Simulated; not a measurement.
Reactions of C₂H₉SbSi (`C[CH2][SbH][SiH3]`).

Computed with an electronic-structure code on PBE0-D4/def2-TZVP structures; ΔE is electronic, products minus reactants. CCSD(T)/CBS is the MP2 limit (def2-TZVPP, def2-QZVPP) plus CCSD(T) − MP2 in def2-TZVPP, frozen cores. This one scheme is used for every species. DFT in def2-TZVPP. def2 core potentials past Kr. For Br, Sb, Sn outer-core shells are correlated without core-valence functions, which leaves a few kJ/mol of doubt a bond. Scalar relativity is left out up to krypton. Each species was taken in one conformer, which may not be the lowest.

| reaction | ωB97M-V (eV) | CCSD/CBS(def2) (eV) | CCSD(T)/CBS(def2) (eV) |
| --- | --- | --- | --- |
| `C[CH2][SbH][SiH3]` + `C[O][Sn][NH2]` → `C[O][SbH][SiH3]` + `C[CH2][Sn][NH2]` | 0.87 | 0.89 | 0.90 |
| `C[CH2][SbH][SiH3]` + `C=C=C(N)F` → `[NH2][SbH][SiH3]` + `C=C=C(F)CC` | -0.24 | -0.26 | -0.25 |
| `C[CH2][SbH][SiH3]` + `CB(Cl)Cl` → `[CH3][SbH][SiH3]` + `CCB(Cl)Cl` | -0.01 | 0.01 | 0.01 |
| `C[CH2][SbH][SiH3]` + `N=C(O)F` → `O/C(F)=N/[SiH3]` + `C[CH2][SbH2]` | -0.21 | -0.16 | -0.14 |
| `C[CH2][SbH][SiH3]` + `BC[SiH2]Cl` → `[BH2][SbH][SiH3]` + `CCC[SiH2]Cl` | 0.19 | 0.17 | 0.18 |
| `C[CH2][SbH][SiH3]` + `CBS` → `CCCBS` + `[SiH3][SbH2]` | 0.15 | 0.21 | 0.23 |
| `C[CH2][SbH][SiH3]` + `CCOCOCC` → `CC[O][SbH][SiH3]` + `CCCOCC` | -0.27 | -0.32 | -0.30 |
| `C[CH2][SbH][SiH3]` + `CCO` → `CC[O][SbH][SiH3]` + `CC` | -0.23 | -0.21 | -0.21 |
| `C[CH2][SbH][SiH3]` + `[SiH3][AlH][Br]` → `[SiH3][SbH][SiH3]` + `C[CH2][AlH][Br]` | -0.66 | -0.56 | -0.56 |
| `C[CH2][SbH][SiH3]` + `O[CH2][ZnH]` → `CO[CH2][ZnH]` + `[CH3][SbH][SiH3]` | 0.19 | 0.23 | 0.24 |

Largest T1 diagnostic: 0.017, for `C[O][Sn][NH2]`.

Wall-clock times of runs on species here (6 to 19 atoms): PBE0-D4/def2-TZVPP single point (29 runs), 0.65 to 9.5 s each on 2 to 4 threads, plus one NVIDIA H100 GPU for 3 of the runs; PBE0-D4/def2-TZVP vibrational analysis (23 runs), 20 s to 4.4 min each on 2 to 4 threads. They ran on various AMD EPYC, Arm Neoverse and Intel Xeon processors (where recorded). Some hosts and some GPUs were shared with other jobs. The program was a development build.
